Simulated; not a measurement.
Other settings, tried on Cu2(guanMe)2 (C10H24Cu2N6).

```yaml
crystal:
  periodic: [false, false, false]
  atoms:
    - {symbol: Cu, position_ang: [-0.918892, -0.712306, 0.271617]}
    - {symbol: N, position_ang: [-0.583091, -0.335410, 2.078351]}
    - {symbol: C, position_ang: [-0.791805, -1.349736, 3.095916]}
    - {symbol: C, position_ang: [0.100774, 0.778086, 2.381475]}
    - {symbol: N, position_ang: [0.153760, 1.212438, 3.704892]}
    - {symbol: C, position_ang: [1.384976, 1.667626, 4.305786]}
    - {symbol: C, position_ang: [-1.020729, 1.228384, 4.544753]}
    - {symbol: N, position_ang: [0.733034, 1.479365, 1.428774]}
    - {symbol: C, position_ang: [0.990429, 2.894170, 1.628701]}
    - {symbol: Cu, position_ang: [0.923530, 0.707173, -0.270144]}
    - {symbol: N, position_ang: [0.999622, -0.150762, -1.936662]}
    - {symbol: C, position_ang: [2.274931, -0.382471, -2.590773]}
    - {symbol: C, position_ang: [-0.098529, -0.780268, -2.380875]}
    - {symbol: N, position_ang: [-0.154648, -1.211169, -3.705276]}
    - {symbol: C, position_ang: [0.287590, -0.372533, -4.794421]}
    - {symbol: C, position_ang: [-0.657180, -2.517782, -4.057800]}
    - {symbol: N, position_ang: [-1.142826, -1.000334, -1.568407]}
    - {symbol: C, position_ang: [-2.470232, -1.165527, -2.132790]}
    - {symbol: H, position_ang: [-1.807815, -1.323142, 3.535399]}
    - {symbol: H, position_ang: [-0.069265, -1.264252, 3.927498]}
    - {symbol: H, position_ang: [-0.669219, -2.349021, 2.646786]}
    - {symbol: H, position_ang: [1.378940, 2.750479, 4.538820]}
    - {symbol: H, position_ang: [2.222667, 1.464242, 3.626129]}
    - {symbol: H, position_ang: [1.570834, 1.122587, 5.250855]}
    - {symbol: H, position_ang: [-1.150310, 2.230446, 4.996666]}
    - {symbol: H, position_ang: [-1.909489, 1.011515, 3.937662]}
    - {symbol: H, position_ang: [-0.973244, 0.491354, 5.370612]}
    - {symbol: H, position_ang: [0.812018, 3.435393, 0.684934]}
    - {symbol: H, position_ang: [2.036007, 3.109050, 1.923370]}
    - {symbol: H, position_ang: [0.332152, 3.335446, 2.398660]}
    - {symbol: H, position_ang: [2.567670, 0.436055, -3.276791]}
    - {symbol: H, position_ang: [2.282763, -1.321339, -3.173413]}
    - {symbol: H, position_ang: [3.069009, -0.453968, -1.829312]}
    - {symbol: H, position_ang: [-0.507437, -0.295121, -5.560601]}
    - {symbol: H, position_ang: [1.199129, -0.755762, -5.294187]}
    - {symbol: H, position_ang: [0.497262, 0.637522, -4.418628]}
    - {symbol: H, position_ang: [-0.814154, -3.109201, -3.146409]}
    - {symbol: H, position_ang: [-1.612148, -2.478173, -4.617568]}
    - {symbol: H, position_ang: [0.079358, -3.050575, -4.689025]}
    - {symbol: H, position_ang: [-2.793836, -2.223302, -2.181627]}
    - {symbol: H, position_ang: [-3.204587, -0.640702, -1.499895]}
    - {symbol: H, position_ang: [-2.547029, -0.748457, -3.153051]}
basis:
  gaussian: {orbitals: def2-mTZVPP, fitting: {mean_field: def2-universal-jkfit}}
hamiltonian: {xc: {name: wB97X}}
scf: {omitted_lower_state_checks: [starts]}
output: {forces: true}
```

```sh
$ dft run in.yaml --threads 2 --pin off --events-out ev --progress --plain --max-ram 31744MiB --backend cuda --devices 0, --max-vram 18GiB
```

It prints (some lines left out):

```
Functional definition: wB97X
2172 factors; integrals over basis functions are off by at most 3.9e-1 eV
2172 factors; integrals over basis functions are off by at most 3.2e-7 eV
mean field evaluation 1: about -108970.5897 eV, gradient 1.1e2 eV
mean field evaluation 2: about -108932.2577 eV, gradient 2.6e2 eV
mean field evaluation 4: about -108989.0368 eV, gradient 9.8e0 eV
mean field evaluation 8: about -108989.1933 eV, gradient 4.5e-1 eV
mean field evaluation 16: about -108989.1938 eV, gradient 8.8e-4 eV
mean field -108989.19380613 eV, -4005.2789968465 hartree, gradient 1.5e-5 eV, S^2 0.000000; 0 other end points of the search recorded, 0 dependent functions left out
reference -108989.19373909 eV, -4005.2789943827 hartree; 92, 92 occupied and 428, 428 virtual orbitals, 2172 factors
Total energy: -108989.19373909 eV, -4005.2789943827 hartree
Atom 0 force    -0.523493    -0.403646     0.156160 eV/Å
Atom 1 force     0.363314     0.528237     0.310204 eV/Å
Atom 2 force    -0.051578    -0.266848     0.336003 eV/Å
Atom 3 force    -0.007386    -0.016621    -0.044978 eV/Å
Atom 4 force    -0.015249    -0.050795    -0.152154 eV/Å
Atom 5 force     0.261282     0.091092     0.130618 eV/Å
Atom 6 force    -0.244493     0.014585     0.180410 eV/Å
Atom 7 force    -0.323014    -0.233325     0.588922 eV/Å
Atom 8 force     0.074338     0.411529     0.112701 eV/Å
Atom 9 force     0.524692     0.402872    -0.155729 eV/Å
Atom 10 force    -0.483097    -0.387566    -0.350918 eV/Å
Atom 11 force     0.353624    -0.085449    -0.234774 eV/Å
Atom 12 force     0.009897     0.016079     0.046299 eV/Å
Atom 13 force     0.009757     0.060110     0.148778 eV/Å
Atom 14 force     0.084545     0.172336    -0.234231 eV/Å
Atom 15 force    -0.099438    -0.280342    -0.075970 eV/Å
Atom 16 force     0.443267     0.093118    -0.549561 eV/Å
Atom 17 force    -0.370387    -0.063226    -0.212088 eV/Å
Atom 18 force     0.278334     0.041631    -0.154328 eV/Å
Atom 19 force    -0.191467    -0.020888    -0.249649 eV/Å
Atom 20 force    -0.014404     0.306999     0.122288 eV/Å
Atom 21 force    -0.039633    -0.297127    -0.091603 eV/Å
Atom 22 force    -0.210306     0.060637     0.177336 eV/Å
Atom 23 force    -0.082313     0.135914    -0.281004 eV/Å
Atom 24 force     0.063024    -0.283931    -0.153110 eV/Å
Atom 25 force     0.229788     0.054456     0.168316 eV/Å
Atom 26 force     0.026269     0.191903    -0.257524 eV/Å
Atom 27 force     0.030168    -0.176455     0.281039 eV/Å
Atom 28 force    -0.289025    -0.117939    -0.077843 eV/Å
Atom 29 force     0.172481    -0.136163    -0.224370 eV/Å
Atom 30 force    -0.136677    -0.210244     0.203884 eV/Å
Atom 31 force    -0.012009     0.259724     0.180371 eV/Å
Atom 32 force    -0.255184     0.005298    -0.214574 eV/Å
Atom 33 force     0.212567    -0.038817     0.246651 eV/Å
Atom 34 force    -0.256550     0.077136     0.179651 eV/Å
Atom 35 force    -0.048705    -0.263629    -0.106080 eV/Å
Atom 36 force     0.032456     0.147233    -0.238588 eV/Å
Atom 37 force     0.262050     0.036549     0.166895 eV/Å
Atom 38 force    -0.189684     0.181394     0.188830 eV/Å
Atom 39 force     0.144088     0.282513     0.029171 eV/Å
Atom 40 force     0.235117    -0.135284    -0.188944 eV/Å
Atom 41 force     0.033035    -0.103047     0.293492 eV/Å
Dipole moment:    -0.001442     0.001335    -0.000384 e Å
Checks for a lower state left out: starts
```

Run time 9.5 s (2 threads of AMD EPYC 7R13 on a shared host and a share (18 GiB) of an NVIDIA H100 80GB HBM3), peak host memory 1.4 GiB.
